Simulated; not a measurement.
Someone proposes this structure and relaxes it. Ga(Me)2(NH2), multiplicity 3.

```xyz
12

Ga     0.0972    -0.0348     0.0814
C     -1.4343    -1.3994    -0.0683
H     -1.0329    -2.3431    -0.4745
H     -2.2046    -1.0237    -0.6896
H     -1.8011    -1.5713     0.9202
C      0.2278     1.7702    -0.8626
H      0.9569     1.6921    -1.7205
H      0.5614     2.5201    -0.1597
H     -0.7449     2.0483    -1.2669
N      1.4345    -0.4363     1.2226
H      2.2886     0.1213     1.4013
H      1.6514    -1.3433     1.6166
```
Charge 0, spin multiplicity 3.

Where does a relaxation with PBE0/def2-TZVP, unrestricted as run take it?

After 27 energy evaluations the energy has fallen by 2.23 eV and the intended bonds are there, in a shape that is pyramidal, angles summing to 302°. The end point (C1): minimum.

Final distances Ga1–C2 2.266 Å, Ga1–C6 2.012 Å, Ga1–N10 1.911 Å; angles at Ga1 87, 100, 114°.

At this level the state lies 3.23 eV above the end found at multiplicity 1. At the end point <S²> = 2.01. Bonds are judged by distance (1.2 times the sum of covalent radii, 1.32 for bridging hydrogen, 1.5 where pieces are held stiffly; atoms across a flat four-ring of two O, N, S or halogen bridges, and doubly bridged s-block atoms, are not joined).
